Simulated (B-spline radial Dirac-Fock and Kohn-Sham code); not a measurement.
Binding energies of Cm⁴⁹⁺ at several levels of theory

System: Cm⁴⁹⁺, 1s2 2s2 2p6 3s2 3p6 3d10 4s2 4p6 4d10 4f1.

The density-functional columns are spherical, spin-unpolarised Dirac-Kohn-Sham results without Breit or QED terms: −ε is minus the orbital energy of the initial state and ΔSCF the difference of two total energies. The reference in the last column comes from multi-electron Dirac-Fock with separately optimised hole states, Breit and Lamb-shift corrections added in first order. All numbers are from an atomic code on a B-spline grid, in eV; a selection of levels is shown. The Kohn-Sham columns are given as differences from the reference. For the 1s level of heavy atoms much of the gap between ΔSCF and the reference is the Breit and QED part, -857.1 eV here; for other levels the error of the functional can be larger.

```
     level  LDA −ε − DF  LDA ΔSCF − DF  Dirac-Fock
    K (1s)         -0.5         +858.5    130599.4
   L1 (2s)       -214.9          -23.5     26899.0
L2 (2p1/2)       -133.2         +109.9     26019.2
L3 (2p3/2)       -185.5           +5.0     21337.0
   M1 (3s)       -139.9          -63.9      8670.2
M2 (3p1/2)       -112.3          -31.2      8276.5
M3 (3p3/2)       -112.5          -41.1      7157.0
M4 (3d3/2)        -86.4           -3.8      6553.7
M5 (3d5/2)        -89.6          -10.1      6334.6
   N1 (4s)        -73.7          -33.6      3779.3
N2 (4p1/2)        -59.1          -18.4      3598.7
N3 (4p3/2)        -60.0          -22.9      3249.6
N4 (4d3/2)        -36.5           +2.0      2967.3
N5 (4d5/2)        -37.6           -0.1      2899.9
 N6,7 (4f)        -37.7           +3.5      2576.2
```

Values without a named source are computed, but for edge energies of neutral atoms, which are taken from tables.
